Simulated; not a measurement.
Values are calculated unless marked as measured or tabulated.
The mendelevium ion Md+, configuration [Rn] 5f13 7s1.

Code: a radial shooting solver on a logarithmic mesh with Libxc functionals. Model: scalar-relativistic Kohn-Sham, PBE, spin-unpolarised, spherical densities, finite nucleus; Fermi nuclear charge, rms radius 5.89 fm (estimated from 0.836 A^(1/3) + 0.57 fm).

Energy parts (eV):
| part | energy |
|---|---|
| total | -968947.44 |
| kinetic | 1190488.20 |
| electron-nucleus | -2499536.42 |
| Hartree | 355359.54 |
| exchange-correlation | -15258.76 |

Orbitals (lengths in bohr, moments of r in powers of bohr; <r^-3> diverges for s and p1/2; r(max) is where P^2 peaks; r(90%) holds 90 % of the orbital's charge):
orbital  occ.  eigenvalue (eV)   <1/r>  <r^-3>    r(max)  r(90%)
1s          2        -146216.5   146.7       -  0.006776  0.0221
2s          2        -28376.32   34.66       -   0.04154  0.0777
2p          6        -22703.90   27.27   71460   0.03660  0.0779
3s          2        -7374.938   12.64       -    0.1184   0.189
3p          6        -5832.939   10.60   17990    0.1237   0.202
3d         10        -4683.050   9.713    1817    0.1016   0.190
4s          2        -1979.792   5.542       -    0.2626   0.393
4p          6        -1478.085   4.740    4968    0.2854   0.433
4d         10        -1039.850   4.273   465.5    0.2879   0.457
4f         14        -599.5099   3.933   107.7    0.2458   0.459
5s          2        -460.4965   2.571       -    0.5332   0.783
5p          6        -299.1517   2.176    1293    0.5982   0.897
5d         10        -148.4672   1.829   101.9    0.6660    1.06
5f         13         -12.3419   1.246   12.23    0.8040    1.75
6s          2         -68.6557   1.081       -     1.118    1.75
6p          6         -32.2271  0.8164   184.8     1.374    2.31
7s          1          -9.6537  0.3599       -     2.980    5.04

The highest occupied level is 7s at -9.654 eV. Summed over all electrons, <r^2> = 66.02 bohr^2, which gives a Langevin (diamagnetic) susceptibility term of -52.3 x 10^-6 cm^3/mol. The electron density at the nucleus is 1.496e+07 e/bohr^3 (large components only). For comparison, the ionisation energy in NIST's Atomic Spectra Database is 12.4 eV (semi-empirical). In exact Kohn-Sham theory the highest level is minus the ionisation energy, but local and semilocal functionals leave it too shallow, through self-interaction and a potential that decays too fast; potentials with the right tail come closer. The density falls to 0.001 e/bohr^3 at r = 4.32 bohr.

Beside tabulated values, note that spin-unpolarised runs miss the spin-polarisation part of the exchange energy of open shells, and scalar-relativistic runs lack spin-orbit coupling.

Timing: the run behind this took 0.2 s of wall time on one thread (processor not recorded).
